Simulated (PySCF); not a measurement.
A survey of $^{29}$Si NMR shifts

- structure optimised with GFN2-xTB
- shieldings: GIAO PBE0/pcSseg-1
- program: PySCF 2.14.0 with density-fitted response routines
- no relativistic terms, single conformer, fast rotation and ring inversion assumed for equivalent nuclei, gas phase

Shieldings were converted by a linear fit to measured shifts: $^{29}$Si: δ = 279.94 − 0.822σ (rms 8.9 ppm, 72 shifts, 25.8 ppm with the 6 outliers that the fit left out vs TMS, solution or neat liquid). Occasional misses reach two or three times the rms, and more in compound classes unlike the fitted ones.

Problem. Give the $^{29}$Si shifts of `COC1=C[C@@H](F)[Si@@H](F)O1`, `FC(F)C1=CO[SiH2]CO1`.

Solution. 
```tsv
compound	environment	δ (ppm)
COC1=C[C@@H](F)[Si@@H](F)O1	silicon bonded to C, F, O, H, in a 5-membered ring	-17.9
FC(F)C1=CO[SiH2]CO1	silicon bonded to C, O, 2 H, in a 6-membered ring	-31.2
```

Problem. Match the shifts 14.6, -1.2, -12.9, -32.5, -43.8, -84.8 ppm to `C=C[C@H]1CC([SiH3])=C1Cl`, `O=C[C@@H]1OC[C@@H](F)[Si@@H]1F`, `CCC/C=N/[SiH2]P`, `C=C1[SiH2][C@H](Cl)/C1=C\C`, `O=C[C@@]1(F)CO[SiH2][C@H]1F`, `O=C(O)/C=C(\F)C[SiH2]F`.

Solution. 14.6: O=C[C@@H]1OC[C@@H](F)[Si@@H]1F (silicon bonded to 2 C, F, H, in a 5-membered ring); -1.2: O=C(O)/C=C(\F)C[SiH2]F (silicon bonded to C, F, 2 H); -12.9: O=C[C@@]1(F)CO[SiH2][C@H]1F (silicon bonded to C, O, 2 H, in a 5-membered ring); -32.5: C=C1[SiH2][C@H](Cl)/C1=C\C (silicon bonded to 2 C, 2 H, in a 4-membered ring); -43.8: CCC/C=N/[SiH2]P (silicon bonded to N, P, 2 H); -84.8: C=C[C@H]1CC([SiH3])=C1Cl (silicon bonded to C, 3 H).

Timing: 8 timed runs behind this (PBE0/pcSseg-1 NMR shielding; inputs of 15 to 19 atoms) took 39 to 79 s of wall time each (median 69 s), on one thread of Arm Neoverse N1 or Arm Neoverse V1. The hosts were shared with other jobs, which can slow a run.
